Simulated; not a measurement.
## Nudged elastic band run: BH$_{7}$OSSi$_{2}$

Input file:

```yaml
crystal:
  periodic: [false, false, false]
  atoms:
    - { symbol: B, position_ang: [0.200207, 1.964566, 1.292084] }
    - { symbol: O, position_ang: [-0.899283, 1.181697, 1.143083] }
    - { symbol: Si, position_ang: [-1.247347, -0.430092, 0.752371] }
    - { symbol: S, position_ang: [0.487676, -1.675203, 0.469799] }
    - { symbol: Si, position_ang: [0.971962, -1.165133, -1.588797] }
    - { symbol: H, position_ang: [0.012824, 3.131606, 1.592231] }
    - { symbol: H, position_ang: [1.320669, 1.505599, 1.122854] }
    - { symbol: H, position_ang: [-2.075795, -0.3772, -0.496043] }
    - { symbol: H, position_ang: [-1.999346, -1.00112, 1.91171] }
    - { symbol: H, position_ang: [-0.072854, -1.693892, -2.532315] }
    - { symbol: H, position_ang: [2.29256, -1.819758, -1.865778] }
    - { symbol: H, position_ang: [1.085728, 0.323629, -1.767102] }
basis:
  gaussian: { orbitals: def2-SVP }
hamiltonian:
  xc: pbe
neb:
  order_check: false
  images: 5
  f_tol: 0.05
  max_iterations: 60
  final_atoms:
    - { symbol: B, position_ang: [-0.13940102, 2.26365456, 1.46882658] }
    - { symbol: O, position_ang: [0.03923256, 0.9749791, 1.07291755] }
    - { symbol: Si, position_ang: [-1.0595231, -0.16900004, 0.45743249] }
    - { symbol: S, position_ang: [-0.75136928, -0.46824934, -1.6462138] }
    - { symbol: Si, position_ang: [1.10307386, -1.60714286, -1.59899476] }
    - { symbol: H, position_ang: [0.84575813, 2.8826069, 1.83337694] }
    - { symbol: H, position_ang: [-1.25753617, 2.76490146, 1.45843416] }
    - { symbol: H, position_ang: [-2.46524116, 0.33065715, 0.61024984] }
    - { symbol: H, position_ang: [-0.79716553, -1.4272657, 1.2271452] }
    - { symbol: H, position_ang: [2.18792759, -0.85506758, -0.88054905] }
    - { symbol: H, position_ang: [1.476017, -1.8065003, -3.03877761] }
    - { symbol: H, position_ang: [0.89522812, -2.93887436, -0.92975055] }
  initial_path:
    images:
      - { positions_ang: [[0.200207, 1.964566, 1.292084], [-0.899283, 1.181697, 1.143083], [-1.247347, -0.430092, 0.752371], [0.487676, -1.675203, 0.469799], [0.971962, -1.165133, -1.588797], [0.012824, 3.131606, 1.592231], [1.320669, 1.505599, 1.122854], [-2.075795, -0.3772, -0.496043], [-1.999346, -1.00112, 1.91171], [-0.072854, -1.693892, -2.532315], [2.29256, -1.819758, -1.865778], [1.085728, 0.323629, -1.767102]] }
      - { positions_ang: [[0.06856009, 1.94679565, 1.47314285], [-0.93964567, 1.02646595, 1.38408464], [-1.11372104, -0.29280886, 0.60480474], [0.72657751, -1.42368896, 0.37946132], [0.90963239, -1.31843455, -1.66761709], [-0.24301299, 3.08175101, 1.55468393], [1.18482099, 1.65890675, 1.47551356], [-1.48228629, 0.18389595, -0.15688802], [-1.94552219, -1.01666091, 1.3437793], [-0.17465093, -1.96945107, -2.28930421], [2.18056011, -1.99398815, -1.99914049], [0.90568902, 0.06191619, -2.06842354]] }
      - { positions_ang: [[-0.06308683, 1.9290253, 1.65420171], [-0.98000834, 0.87123491, 1.62508629], [-0.98009508, -0.15552572, 0.45723849], [0.96547902, -1.17217492, 0.28912364], [0.84730278, -1.4717361, -1.74643718], [-0.49884998, 3.03189603, 1.51713685], [1.04897298, 1.81221451, 1.82817313], [-0.88877757, 0.74499189, 0.18226696], [-1.89169838, -1.03220183, 0.7758486], [-0.27644786, -2.24501014, -2.04629343], [2.06856023, -2.1682183, -2.13250299], [0.72565004, -0.19979663, -2.36974507]] }
      - { positions_ang: [[-0.19473374, 1.91125496, 1.83526056], [-1.02037101, 0.71600386, 1.86608793], [-0.84646911, -0.01824258, 0.30967223], [1.20438053, -0.92066087, 0.19878597], [0.78497316, -1.62503765, -1.82525727], [-0.75468697, 2.98204104, 1.47958978], [0.91312497, 1.96552226, 2.18083269], [-0.29526886, 1.30608784, 0.52142194], [-1.83787456, -1.04774274, 0.2079179], [-0.3782448, -2.52056922, -1.80328264], [1.95656034, -2.34244846, -2.26586548], [0.54561106, -0.46150944, -2.67106661]] }
      - { positions_ang: [[-0.1762895, 2.02872149, 1.7131159], [-0.66716982, 0.80232894, 1.6016978], [-0.91748711, -0.06849507, 0.35892565], [0.55246393, -0.76985703, -0.41621396], [0.89100673, -1.61907272, -1.74983643], [-0.22120527, 2.94889633, 1.59751883], [0.18957126, 2.23198199, 1.94003318], [-1.01859296, 0.98094428, 0.55103124], [-1.49097155, -1.17425039, 0.54766033], [0.477146, -1.965402, -1.49570478], [1.79637923, -2.16379907, -2.52350286], [0.66215008, -1.28729775, -2.09062792]] }
      - { positions_ang: [[-0.15784526, 2.14618803, 1.59097124], [-0.31396863, 0.88865402, 1.33730768], [-0.98850511, -0.11874755, 0.40817907], [-0.09945268, -0.61905319, -1.03121388], [0.99704029, -1.61310779, -1.6744156], [0.31227643, 2.91575162, 1.71544789], [-0.53398245, 2.49844173, 1.69923367], [-1.74191706, 0.65580071, 0.58064054], [-1.14406854, -1.30075805, 0.88740277], [1.33253679, -1.41023479, -1.18812691], [1.63619812, -1.98514968, -2.78114023], [0.7786891, -2.11308605, -1.51018924]] }
      - { positions_ang: [[-0.13940102, 2.26365456, 1.46882658], [0.03923256, 0.9749791, 1.07291755], [-1.0595231, -0.16900004, 0.45743249], [-0.75136928, -0.46824934, -1.6462138], [1.10307386, -1.60714286, -1.59899476], [0.84575813, 2.8826069, 1.83337694], [-1.25753617, 2.76490146, 1.45843416], [-2.46524116, 0.33065715, 0.61024984], [-0.79716553, -1.4272657, 1.2271452], [2.18792759, -0.85506758, -0.88054905], [1.476017, -1.8065003, -3.03877761], [0.89522812, -2.93887436, -0.92975055]] }
```

Run as:

```bash
$ dft run input.yaml --threads 2 --pin off --max-ram 3072MiB --backend cpu --events-out ev --progress --plain --runs-dir out
```

Output, in part (warnings, iteration lines):

```
NEB end point (image 0): max|allowed force component| = 1.879e-2 eV/Å (the criterion of neb.relax_end_points is 1.000e-2)
NEB end point (image 6): max|allowed force component| = 2.034e-2 eV/Å (the criterion of neb.relax_end_points is 1.000e-2)
NEB iter   1: max|band force component| = 2.362e2 eV/Å  barrier→ = 147.0058 eV  barrier← = 147.0024 eV  Δτ_max = 0.2000 Å  (211 SCF iters)
NEB iter   2: max|band force component| = 1.288e2 eV/Å  barrier→ = 74.7517 eV  barrier← = 74.7483 eV  Δτ_max = 0.2000 Å  (172 SCF iters)
NEB iter   3: max|band force component| = 6.204e1 eV/Å  barrier→ = 41.0392 eV  barrier← = 41.0358 eV  Δτ_max = 0.2000 Å  (159 SCF iters)
NEB iter   4: max|band force component| = 3.010e1 eV/Å  barrier→ = 22.2483 eV  barrier← = 22.2449 eV  Δτ_max = 0.1993 Å  (165 SCF iters)
NEB iter   5: max|band force component| = 1.356e1 eV/Å  barrier→ = 12.0303 eV  barrier← = 12.0269 eV  Δτ_max = 0.1974 Å  (159 SCF iters)
NEB iter   6: max|band force component| = 6.198e0 eV/Å  barrier→ = 6.5954 eV  barrier← = 6.5920 eV  Δτ_max = 0.1955 Å  (161 SCF iters)
NEB iter   7: max|band force component| = 3.549e0 eV/Å  barrier→ = 3.6223 eV  barrier← = 3.6189 eV  Δτ_max = 0.2000 Å  (157 SCF iters)
NEB iter   8: max|band force component| = 1.782e0 eV/Å  barrier→ = 1.7562 eV  barrier← = 1.7528 eV  Δτ_max = 0.2000 Å  (139 SCF iters)
NEB iter   9: max|band force component| = 1.063e0 eV/Å  barrier→ = 0.5502 eV  barrier← = 0.5467 eV  Δτ_max = 0.2000 Å  (151 SCF iters)
NEB iter  10: max|band force component| = 6.969e-1 eV/Å  barrier→ = 0.3027 eV  barrier← = 0.2993 eV  Δτ_max = 0.1998 Å  (148 SCF iters)
NEB iter  11: max|band force component| = 6.719e-1 eV/Å  barrier→ = 0.2498 eV  barrier← = 0.2464 eV  Δτ_max = 0.0995 Å  (156 SCF iters)
NEB iter  12: max|band force component| = 5.490e-1 eV/Å  barrier→ = 0.2072 eV  barrier← = 0.2038 eV  Δτ_max = 0.0986 Å  (142 SCF iters)
NEB iter  13: max|band force component| = 4.352e-1 eV/Å  barrier→ = 0.1621 eV  barrier← = 0.1586 eV  CI = image 5  Δτ_max = 0.1003 Å  (141 SCF iters)
NEB iter  14: max|band force component| = 3.642e-1 eV/Å  barrier→ = 0.1873 eV  barrier← = 0.1839 eV  CI = image 5  Δτ_max = 0.1003 Å  (138 SCF iters)
NEB iter  15: max|band force component| = 2.310e-1 eV/Å  barrier→ = 0.2037 eV  barrier← = 0.2003 eV  CI = image 5  Δτ_max = 0.0962 Å  (143 SCF iters)
NEB iter  16: max|band force component| = 2.167e-1 eV/Å  barrier→ = 0.2131 eV  barrier← = 0.2097 eV  CI = image 5  Δτ_max = 0.0812 Å  (143 SCF iters)
NEB iter  17: max|band force component| = 1.738e-1 eV/Å  barrier→ = 0.2140 eV  barrier← = 0.2106 eV  CI = image 5  Δτ_max = 0.1000 Å  (143 SCF iters)
NEB iter  18: max|band force component| = 1.488e-1 eV/Å  barrier→ = 0.2097 eV  barrier← = 0.2063 eV  CI = image 5  Δτ_max = 0.1003 Å  (143 SCF iters)
NEB iter  19: max|band force component| = 4.486e-1 eV/Å  barrier→ = 0.2116 eV  barrier← = 0.2082 eV  CI = image 5  Δτ_max = 0.0500 Å  (142 SCF iters)
NEB iter  20: max|band force component| = 3.115e-1 eV/Å  barrier→ = 0.2076 eV  barrier← = 0.2042 eV  CI = image 5  Δτ_max = 0.0500 Å  (142 SCF iters)
NEB iter  21: max|band force component| = 1.446e-1 eV/Å  barrier→ = 0.2032 eV  barrier← = 0.1998 eV  CI = image 5  Δτ_max = 0.0614 Å  (144 SCF iters)
NEB iter  22: max|band force component| = 1.005e-1 eV/Å  barrier→ = 0.1979 eV  barrier← = 0.1945 eV  CI = image 5  Δτ_max = 0.0852 Å  (144 SCF iters)
NEB iter  23: max|band force component| = 1.609e-1 eV/Å  barrier→ = 0.1901 eV  barrier← = 0.1867 eV  CI = image 5  Δτ_max = 0.0428 Å  (139 SCF iters)
NEB iter  24: max|band force component| = 1.109e-1 eV/Å  barrier→ = 0.1808 eV  barrier← = 0.1774 eV  CI = image 5  Δτ_max = 0.0427 Å  (129 SCF iters)
NEB iter  25: max|band force component| = 1.170e-1 eV/Å  barrier→ = 0.1752 eV  barrier← = 0.1718 eV  CI = image 5  Δτ_max = 0.0428 Å  (128 SCF iters)
NEB iter  26: max|band force component| = 1.236e-1 eV/Å  barrier→ = 0.1700 eV  barrier← = 0.1666 eV  CI = image 5  Δτ_max = 0.0428 Å  (142 SCF iters)
NEB iter  27: max|band force component| = 3.364e-1 eV/Å  barrier→ = 0.1655 eV  barrier← = 0.1621 eV  CI = image 5  Δτ_max = 0.0214 Å  (142 SCF iters)
NEB iter  28: max|band force component| = 1.266e-1 eV/Å  barrier→ = 0.1634 eV  barrier← = 0.1600 eV  CI = image 5  Δτ_max = 0.0429 Å  (145 SCF iters)
NEB iter  29: max|band force component| = 1.471e-1 eV/Å  barrier→ = 0.1590 eV  barrier← = 0.1556 eV  CI = image 5  Δτ_max = 0.0430 Å  (136 SCF iters)
NEB iter  30: max|band force component| = 1.365e-1 eV/Å  barrier→ = 0.1553 eV  barrier← = 0.1519 eV  CI = image 5  Δτ_max = 0.0427 Å  (135 SCF iters)
NEB iter  31: max|band force component| = 1.301e-1 eV/Å  barrier→ = 0.1519 eV  barrier← = 0.1485 eV  CI = image 5  Δτ_max = 0.0429 Å  (133 SCF iters)
NEB iter  32: max|band force component| = 1.201e-1 eV/Å  barrier→ = 0.1485 eV  barrier← = 0.1451 eV  CI = image 5  Δτ_max = 0.0430 Å  (142 SCF iters)
NEB iter  33: max|band force component| = 1.152e-1 eV/Å  barrier→ = 0.1454 eV  barrier← = 0.1420 eV  CI = image 5  Δτ_max = 0.0857 Å  (143 SCF iters)
NEB iter  34: max|band force component| = 7.676e-2 eV/Å  barrier→ = 0.1420 eV  barrier← = 0.1386 eV  CI = image 5  Δτ_max = 0.0857 Å  (140 SCF iters)
NEB iter  35: max|band force component| = 1.133e-1 eV/Å  barrier→ = 0.1389 eV  barrier← = 0.1354 eV  CI = image 5  Δτ_max = 0.0428 Å  (140 SCF iters)
NEB iter  36: max|band force component| = 1.183e-1 eV/Å  barrier→ = 0.1373 eV  barrier← = 0.1339 eV  CI = image 5  Δτ_max = 0.0214 Å  (141 SCF iters)
NEB iter  37: max|band force component| = 1.132e-1 eV/Å  barrier→ = 0.1355 eV  barrier← = 0.1321 eV  CI = image 5  Δτ_max = 0.0214 Å  (137 SCF iters)
NEB iter  38: max|band force component| = 9.691e-2 eV/Å  barrier→ = 0.1342 eV  barrier← = 0.1308 eV  CI = image 5  Δτ_max = 0.0214 Å  (137 SCF iters)
NEB iter  39: max|band force component| = 7.021e-2 eV/Å  barrier→ = 0.1332 eV  barrier← = 0.1298 eV  CI = image 5  Δτ_max = 0.0214 Å  (138 SCF iters)
NEB iter  40: max|band force component| = 5.106e-2 eV/Å  barrier→ = 0.1321 eV  barrier← = 0.1287 eV  CI = image 5  Δτ_max = 0.0214 Å  (138 SCF iters)
NEB iter  41: max|band force component| = 5.442e-2 eV/Å  barrier→ = 0.1307 eV  barrier← = 0.1273 eV  CI = image 5  Δτ_max = 0.0214 Å  (146 SCF iters)
NEB iter  42: max|band force component| = 6.576e-2 eV/Å  barrier→ = 0.1293 eV  barrier← = 0.1259 eV  CI = image 5  Δτ_max = 0.0214 Å  (146 SCF iters)
NEB iter  43: max|band force component| = 9.664e-2 eV/Å  barrier→ = 0.1283 eV  barrier← = 0.1249 eV  CI = image 5  Δτ_max = 0.0214 Å  (146 SCF iters)
NEB iter  44: max|band force component| = 1.275e-1 eV/Å  barrier→ = 0.1277 eV  barrier← = 0.1243 eV  CI = image 5  Δτ_max = 0.0215 Å  (147 SCF iters)
NEB iter  45: max|band force component| = 1.880e-1 eV/Å  barrier→ = 0.1272 eV  barrier← = 0.1238 eV  CI = image 5  Δτ_max = 0.0214 Å  (146 SCF iters)
NEB iter  46: max|band force component| = 2.109e-1 eV/Å  barrier→ = 0.1256 eV  barrier← = 0.1222 eV  CI = image 5  Δτ_max = 0.0430 Å  (144 SCF iters)
NEB iter  47: max|band force component| = 3.205e-1 eV/Å  barrier→ = 0.1230 eV  barrier← = 0.1196 eV  CI = image 5  Δτ_max = 0.0863 Å  (137 SCF iters)
NEB iter  48: max|band force component| = 3.602e0 eV/Å  barrier→ = 0.1508 eV  barrier← = 0.1474 eV  CI = image 3  Δτ_max = 0.1704 Å  (143 SCF iters)
NEB iter  49: max|band force component| = 3.850e-1 eV/Å  barrier→ = 0.1398 eV  barrier← = 0.1364 eV  CI = image 5  Δτ_max = 0.1999 Å  (138 SCF iters)
NEB iter  50: max|band force component| = 3.838e0 eV/Å  barrier→ = 0.1803 eV  barrier← = 0.1769 eV  CI = image 3  Δτ_max = 0.2000 Å  (139 SCF iters)
NEB iter  51: max|band force component| = 1.972e0 eV/Å  barrier→ = 0.2632 eV  barrier← = 0.2598 eV  CI = image 3  Δτ_max = 0.2000 Å  (149 SCF iters)
NEB iter  52: max|band force component| = 1.548e0 eV/Å  barrier→ = 0.3640 eV  barrier← = 0.3606 eV  CI = image 3  Δτ_max = 0.2000 Å  (146 SCF iters)
NEB iter  53: max|band force component| = 1.678e0 eV/Å  barrier→ = 0.4340 eV  barrier← = 0.4306 eV  CI = image 3  Δτ_max = 0.1002 Å  (144 SCF iters)
NEB iter  54: max|band force component| = 9.874e-1 eV/Å  barrier→ = 0.4619 eV  barrier← = 0.4585 eV  CI = image 3  Δτ_max = 0.1002 Å  (141 SCF iters)
NEB iter  55: max|band force component| = 8.442e-1 eV/Å  barrier→ = 0.4807 eV  barrier← = 0.4773 eV  CI = image 3  Δτ_max = 0.1998 Å  (143 SCF iters)
NEB iter  56: max|band force component| = 9.615e-1 eV/Å  barrier→ = 0.5132 eV  barrier← = 0.5098 eV  CI = image 3  Δτ_max = 0.1996 Å  (139 SCF iters)
NEB iter  57: max|band force component| = 1.069e0 eV/Å  barrier→ = 0.5503 eV  barrier← = 0.5469 eV  CI = image 3  Δτ_max = 0.1993 Å  (141 SCF iters)
NEB iter  58: max|band force component| = 1.159e0 eV/Å  barrier→ = 0.5850 eV  barrier← = 0.5816 eV  CI = image 3  Δτ_max = 0.1989 Å  (140 SCF iters)
NEB iter  59: max|band force component| = 1.229e0 eV/Å  barrier→ = 0.6128 eV  barrier← = 0.6094 eV  CI = image 3  Δτ_max = 0.1989 Å  (140 SCF iters)
NEB iter  60: max|band force component| = 1.284e0 eV/Å  barrier→ = 0.6345 eV  barrier← = 0.6311 eV  CI = image 3  Δτ_max = 0.1989 Å  (137 SCF iters)
Error: NEB band did not converge after 60 iterations: max|band force component| = 1.28e0 eV/Å (threshold 5.0e-2); raise `neb.max_iterations` in a new run, which can start from the last band evaluated (`neb.initial_path`, with `crystal.atoms` and `neb.final_atoms` set to its first and last images), …
```

The run ended unconverged. The band didn't meet its force threshold, so its energies are provisional: the largest band force was still 1.28 eV/Å, and over the last iterations the top moved between 0.59 and 0.63 eV. Neighbouring images lie up to 3.5 Å apart, so the band is torn or far too coarse.

Final band:

```csv
image,path coordinate (Å),energy (kcal/mol)
0,0.00,0.0
1,3.52,1.5
2,7.04,3.5
3,10.56,14.6
4,13.59,2.9
5,16.63,0.7
6,19.66,0.1
```

Time of the run: 7.3 min on 2 threads of Intel(R) Xeon(R) Platinum 8488C (Sapphire Rapids), with other jobs on the host, peak memory 0.2 GiB.
